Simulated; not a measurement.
The numbers below are computed, except where a source is named.
Species: At71+. Configuration: [Ne] 3s2 3p2 (the NIST ground configuration).

Level of theory: scalar-relativistic Kohn-Sham, LDA (Slater exchange, VWN5 correlation), spin-polarised, spherical densities, finite nucleus; open shells are filled with parallel spins first (spin-orbit coupling, left out, can overturn this in heavy ions); Fermi nuclear charge, rms radius 5.5391 fm (a radial shooting solver on a logarithmic mesh with Libxc functionals).

Energy parts (Ry):
part                       energy
total                 -32917.6619
kinetic                39049.7058
electron-nucleus      -74251.4969
Hartree                 2631.8781
exchange-correlation    -347.7488

Orbitals (lengths in bohr, moments of r in powers of bohr):
orbital	occ.	eigenvalue (Ry)	<r^2>
1s up	1	-7511.330	0.0003253
1s down	1	-7510.587	0.0003253
2s up	1	-1727.286	0.004803
2s down	1	-1726.640	0.004800
2p up	3	-1540.160	0.004107
2p down	3	-1539.372	0.004105
3s up	1	-699.3156	0.02709
3s down	1	-697.1221	0.02712
3p up	2	-644.8982	0.02719
3p down	0	-642.7151	0.02722

The highest occupied level is 3p up at -8774.3 eV. The spin density at the nucleus is -175.3 e/bohr^3 (1s -197.1, 2s -37.6, 3s 59.4).

Cost: the calculation behind this took 0.11 s of wall time on one thread (processor not recorded).
